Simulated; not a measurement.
An input meant for C₆H₈CuO₁₀²⁻ (charge -2, doublet; atoms displaced at random, 0.15 Å in each coordinate).

```yaml
crystal:
  periodic: [false, false, false]
  atoms:
    - {symbol: C, position_ang: [0.677250, -0.672445, 4.123884]}
    - {symbol: C, position_ang: [-0.464923, 0.557721, -4.264697]}
    - {symbol: C, position_ang: [1.880174, 2.261961, -0.830232]}
    - {symbol: C, position_ang: [1.997257, 1.902050, 0.760003]}
    - {symbol: C, position_ang: [-1.933228, -1.656598, 0.751255]}
    - {symbol: C, position_ang: [-2.015642, -1.754654, -0.765675]}
    - {symbol: Cu, position_ang: [0.105960, 0.161637, 0.035199]}
    - {symbol: O, position_ang: [-0.796990, -0.811184, 3.964071]}
    - {symbol: O, position_ang: [-0.564552, -0.643804, -4.168846]}
    - {symbol: O, position_ang: [1.243112, 1.418350, -1.300892]}
    - {symbol: O, position_ang: [2.862206, 2.992316, -1.331315]}
    - {symbol: O, position_ang: [3.089921, 2.773564, 1.461095]}
    - {symbol: h, position_ang: [1.064383, 1.037969, 1.430964]}
    - {symbol: O, position_ang: [-0.862137, -0.848346, 1.426584]}
    - {symbol: O, position_ang: [-2.613398, -2.681819, 1.234495]}
    - {symbol: O, position_ang: [-2.518268, -2.649760, -1.557402]}
    - {symbol: O, position_ang: [-1.023692, -1.027776, -1.549464]}
    - {symbol: H, position_ang: [-0.920272, -0.746282, 3.061771]}
    - {symbol: H, position_ang: [0.778033, 0.206767, 4.953451]}
    - {symbol: H, position_ang: [0.943698, -0.023251, 3.514313]}
    - {symbol: H, position_ang: [1.360348, -1.512055, 4.365763]}
    - {symbol: H, position_ang: [-0.732272, -0.946227, -3.183586]}
    - {symbol: H, position_ang: [0.151654, 0.866007, -5.168552]}
    - {symbol: H, position_ang: [0.145409, 0.707383, -3.412426]}
    - {symbol: H, position_ang: [-1.523806, 1.218607, -3.850362]}
basis:
  gaussian: {orbitals: def2-mTZVP, fitting: {mean_field: def2-universal-jkfit}}
total_charge: -2
magnetization: {spin_polarized: true, initial_magnetization: 1}
hamiltonian: {xc: {name: B97}}
scf: {omitted_lower_state_checks: [starts]}
output: {forces: true}
```

```sh
$ dft run in.yaml --threads 2 --pin off --events-out ev --progress --plain --max-ram 32768MiB --backend cuda --devices 0, --max-vram 18GiB
```

It prints (some lines left out):

```
Error: YAML parse error: error: line 16 column 16: `h` is not an element symbol (H … Og, case-exact)
  --> <input>:16:16
   |
14 |     - {symbol: O, position_ang: [2.862206, 2.992316, -1.331315]}
15 |     - {symbol: O, position_ang: [3.089921, 2.773564, 1.461095]}
16 |     - {symbol: h, position_ang: [1.064383, 1.037969, 1.430964]}
   |                ^ `h` is not an element symbol (H … Og, case-exact)
17 |     - {symbol: O, position_ang: [-0.862137, -0.848346, 1.426584]}
18 |     - {symbol: O, position_ang: [-2.613398, -2.681819, 1.234495]}
   |
```

What is wrong with this run?

An element symbol is wrong. The program refused the input.

Timing: the calculation behind this (25 atoms in its input) lasted 0.06 s of wall time on one NVIDIA H100 GPU, with 2 threads of AMD EPYC 7R13. The host and GPU were shared with other jobs. The program was a development build.
